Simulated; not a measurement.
Species: the oxygen ion O+. Configuration: [He] 2s2 2p3 (the NIST ground configuration). All-electron calculation, Dirac Kohn-Sham, PBE, spin-unpolarised, spherical densities, finite nucleus; open shells are shared between the two j in proportion to 2j + 1; Fermi nuclear charge, rms radius 2.6991 fm. Program: a radial shooting solver on a logarithmic mesh with Libxc functionals.

Normalised radial functions P(r) = r R(r) (large component), r in bohr:

r	2p3/2
0.006963	0.0008
0.008573	0.0012
0.01047	0.0018
0.01289	0.0026
0.01587	0.0040
0.01954	0.0059
0.02406	0.0088
0.02939	0.0128
0.03618	0.0190
0.04455	0.0278
0.05485	0.0405
0.067	0.0577
0.08249	0.0825
0.1016	0.1166
0.125	0.1622
0.154	0.2219
0.188	0.2942
0.2315	0.3851
0.285	0.4903
0.3509	0.6042
0.4286	0.7132
0.5278	0.8138
0.6498	0.8841
0.8	0.9064
0.985	0.8695
1.203	0.7786
1.481	0.6390
1.824	0.4762
2.245	0.3178
2.743	0.1903
3.377	0.0950
4.157	0.0386

2p3/2: eigenvalue -24.434 eV, 0 radial nodes, <r> = 1.11 bohr, 90 % of the charge inside 1.89 bohr.

The run behind this took 0.06 s of wall time on one thread (processor not recorded).
